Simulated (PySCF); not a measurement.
The PySCF input:
```python
from pyscf import gto, scf, solvent

mol = gto.Mole()
mol.atom = '''
    Se   -0.88663195    0.14029238    0.48454031
    H    -1.77741102   -0.36445231   -0.53675714
    C     0.73384674    0.14042310   -0.70327339
    C     0.97177221   -1.24657163   -1.26801014
    C     1.90981513    0.64322257    0.11337209
    H     0.49977241    0.84753613   -1.50464586
    H     1.84458641   -1.23269740   -1.91928200
    H     1.15138516   -1.95930309   -0.46556141
    H     0.11544862   -1.58659744   -1.84828575
    H     1.70236877    1.63076209    0.52388081
    H     2.79710725    0.70963434   -0.51405659
    H     2.11962443   -0.03726725    0.93780633
'''
mol.basis = '6-31g'
mol.verbose = 4
mol.build()

mf = scf.RHF(mol)
mf = mf.PCM()
mf.with_solvent.method = 'IEF-PCM'
mf.with_solvent.eps = 19.264
mf.kernel()
```

Question: What is the computed nuclear repulsion energy (HF/6-31G, IEF-PCM(2-propanol) run with PySCF)?

Answer: 260.9040 Eh

Question: Estimate the total energy that HF/6-31G, IEF-PCM(2-propanol) returns for this input.

Answer: -2517.688597 Ha

Question: Estimate the HOMO energy that HF/6-31G, IEF-PCM(2-propanol) returns for this input.

Answer: -9.18 eV

Question: Give the dipole moment at the level HF/6-31G, IEF-PCM(2-propanol).

Answer: 2.78 D

Question: What Mulliken (on the basis functions themselves) charges in atom order does HF/6-31G, IEF-PCM(2-propanol) give?

Answer: Se1 0.08, H2 -0.02, C3 -0.43, C4 -0.44, C5 -0.45, H6 0.22, H7 0.17, H8 0.17, H9 0.17, H10 0.18, H11 0.18, H12 0.17

Question: Roughly what does it cost on one core?

Answer: very roughly 29 core-seconds.
